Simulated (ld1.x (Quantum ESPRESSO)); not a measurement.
## polonium PAW: all-electron and pseudo phase curves

polonium, PAW, made with ld1.x (Quantum ESPRESSO) 7.5 (LDA (PZ), non-relativistic). Core [Xe] 4f14 5d10, reference 6s2 6p3.5 (charge +0.5). Waves: 6s (bound): rcut 1.80, rcutus 2.05 bohr; 6s channel at -0.85 Ry: rcut 1.80, rcutus 2.05 bohr; 6p (bound): rcut 2.15, rcutus 2.65 bohr; 6p channel at 4.2 Ry: rcut 2.15, rcutus 2.65 bohr. Local part: all-electron potential smoothed inside 2.30 bohr (lloc = -1). Core correction: Bessel-smoothed model core, default radius (core density twice the valence density). Augmentation charge: PSQ, inside the norm-conserving radii.

The phase is arctan(r·u′/u) with u = r·R(r), unwrapped; energies in Ry, scanned from -3 to 5 Ry. A pole is an energy at which the radial function vanishes at the test radius. The pseudo phase is shifted by a multiple of π to meet the all-electron one at the reference energy, and phase errors are pseudo minus all-electron; the curves can meet again beyond the range given. Levels narrower than the energy grid can be missing from the lists of poles.

Task: For each channel, where are the poles, and over which energies does the pseudopotential scatter like the atom?

Result:

```tsv
channel	radius (bohr)	reference energy (Ry)	poles, all-electron	poles, pseudo	unbroken range about the reference energy with phases within 0.05 rad	phase error 1 Ry above the reference energy (rad)
s	2.90	-1.26	-0.43	-0.43, 1.77	below 1.6	-0.000
p	2.90	-0.69	0.60	0.59	the whole range	-0.001
```

Note: ghost state, extra bound levels that the all-electron valence spectrum of the same l lacks: d at -6.1 eV. A true bound ghost makes a file unfit for plane-wave use.

Phases in the p channel:

| E (Ry) | all-electron | pseudo |
| --- | --- | --- |
| -3.00 | 1.315 | 1.314 |
| -2.76 | 1.296 | 1.295 |
| -2.52 | 1.271 | 1.270 |
| -2.28 | 1.240 | 1.239 |
| -2.04 | 1.196 | 1.195 |
| -1.80 | 1.134 | 1.132 |
| -1.56 | 1.033 | 1.032 |
| -1.32 | 0.851 | 0.850 |
| -1.08 | 0.463 | 0.461 |
| -0.84 | -0.291 | -0.292 |
| -0.60 | -0.932 | -0.932 |
| -0.36 | -1.230 | -1.230 |
| -0.12 | -1.379 | -1.379 |
| 0.12 | -1.467 | -1.468 |
| 0.36 | -1.526 | -1.527 |
| 0.60 | -1.571 | -1.572 |
| 0.84 | -1.607 | -1.608 |
| 1.08 | -1.638 | -1.640 |
| 1.32 | -1.667 | -1.669 |
| 1.56 | -1.696 | -1.698 |
| 1.80 | -1.726 | -1.729 |
| 2.04 | -1.760 | -1.763 |
| 2.28 | -1.800 | -1.803 |
| 2.52 | -1.849 | -1.853 |
| 2.76 | -1.916 | -1.921 |
| 3.00 | -2.012 | -2.018 |
| 3.24 | -2.168 | -2.176 |
| 3.48 | -2.448 | -2.457 |
| 3.72 | -2.958 | -2.966 |
| 3.96 | -3.590 | -3.591 |
| 4.20 | -4.009 | -4.009 |
| 4.44 | -4.234 | -4.234 |
| 4.68 | -4.362 | -4.364 |
| 4.92 | -4.444 | -4.447 |

The phases are scanned on a grid, which can step over a narrow ghost, so a range of agreement may be shorter than given.

Cost: the run behind this took 1.6 s of wall time on one thread (processor not recorded).
